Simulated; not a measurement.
Species: the lawrencium ion Lr+. Configuration: [Rn] 5f14 7s2.

All-electron calculation, scalar-relativistic Kohn-Sham, PBE, spin-polarised, spherical densities, point nucleus. Program: a radial shooting solver on a logarithmic mesh with Libxc functionals.

Energy parts (hartree):
total: -37549.0725
kinetic: 47051.4418
electron-nucleus: -97709.5711
Hartree: 13691.6147
exchange-correlation: -582.5578

Orbitals (lengths in bohr, moments of r in powers of bohr; r(90%) holds 90 % of the orbital's charge):
orbital  occ.  eigenvalue (hartree)  r(90%)
1s          2             -5672.588  0.0214
2s          2             -1110.122  0.0751
2p          6             -875.9088  0.0761
3s          2             -290.1458   0.182
3p          6             -226.8460   0.196
3d         10             -182.0797   0.186
4s          2             -78.78848   0.379
4p          6             -58.25974   0.420
4d         10             -41.19553   0.444
4f         14             -24.27611   0.443
5s          2             -18.65680   0.752
5p          6             -12.02735   0.866
5d         10              -6.10030    1.02
6s          2              -2.90619    1.66
6p          6              -1.38665    2.18
5f         14              -0.72458    1.57
7s          2              -0.42159    4.60

The highest occupied level is 7s at -11.472 eV. The density falls to 0.001 e/bohr^3 at r = 4.55 bohr.

Run time: the run behind this took 0.53 s of wall time on one thread (processor not recorded).
